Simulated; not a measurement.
A nudged elastic band was laid between two geometries of Cl2GaHO + H2 (7 atoms, charge 0, multiplicity 1).

The calculation used an electronic-structure code, RKS PBE-D4/def2-SVP.

```
movable images  : 5
climbing image  : yes
spring          : 5.0 eV/Å²
optimiser       : quadratic models (default)
start path      : through a guess of the saddle point
force threshold : 0.03 eV/Å
iteration limit : 60
end points      : relaxed
```

First end point:

```xyz
7
Properties=species:S:1:pos:R:3
Ga -0.009 -0.236 0.152
O 0.010 -0.608 1.903
H -0.897 -0.595 2.265
Cl 1.834 -0.332 -0.929
Cl -1.852 0.154 -0.888
H 0.357 2.391 0.665
H 0.354 2.012 1.338
```

Last end point:

```xyz
7
Properties=species:S:1:pos:R:3
Ga 0.219 0.685 -0.182
O 0.064 0.089 1.871
H -0.836 -0.310 1.799
Cl 1.785 -0.624 -0.916
Cl -1.818 -0.129 -0.472
H 0.413 2.234 -0.082
H -0.030 0.841 2.488
```

(1) Which bonds break or form, and what moves?

(2) Give the energies along the band, and the barrier.

(3) What is the geometry of the highest image?

(4) What are the harmonic wavenumbers there?

Answers

(1) Bonds broken: H6–H7. Bonds formed: Ga1–H6, O2–H7. Cl2GaHO + H2 becomes Cl2GaH3O.

(2) It converged. The highest image is number 2 of 0 to 6, 0.69 eV above the first end and 1.24 eV above the last; the last end lies 0.55 eV below the first. A vibrational analysis at the climbing image gives one clearly imaginary mode, 1039i cm⁻¹: a first-order saddle point. The orbitals stay closed-shell, which can raise the energy where a bond breaks towards radicals; this wasn't checked here.

```tsv
image	path coordinate (Å)	energy (eV)	H6–H7 (Å)	Ga1–H6 (Å)	O2–H7 (Å)
0	0.00	0.00	0.77	2.70	2.70
1	0.65	0.13	0.79	2.30	2.03
2	1.30	0.69	1.00	1.84	1.35
3	1.76	0.03	1.48	1.65	1.03
4	2.22	-0.35	2.03	1.58	0.98
5	2.68	-0.50	2.54	1.57	0.98
6	3.14	-0.55	2.96	1.56	0.98
```

(3) 
```xyz
7
Properties=species:S:1:pos:R:3
Ga 0.080 0.250 -0.016
O 0.073 -0.039 1.897
H -0.782 -0.329 2.278
Cl 1.872 -0.349 -1.034
Cl -1.861 0.088 -0.938
H 0.272 1.898 0.777
H 0.145 1.266 1.540
```

(4) 1039i, 117, 134, 172, 299, 381, 447, 485, 591, 756, 855, 1276, 1660, 1886, 3683 cm⁻¹.

The run took 80 s on 2 threads of Intel(R) Xeon(R) 6975P-C (Granite Rapids), on a shared host, peak memory 0.14 GiB.
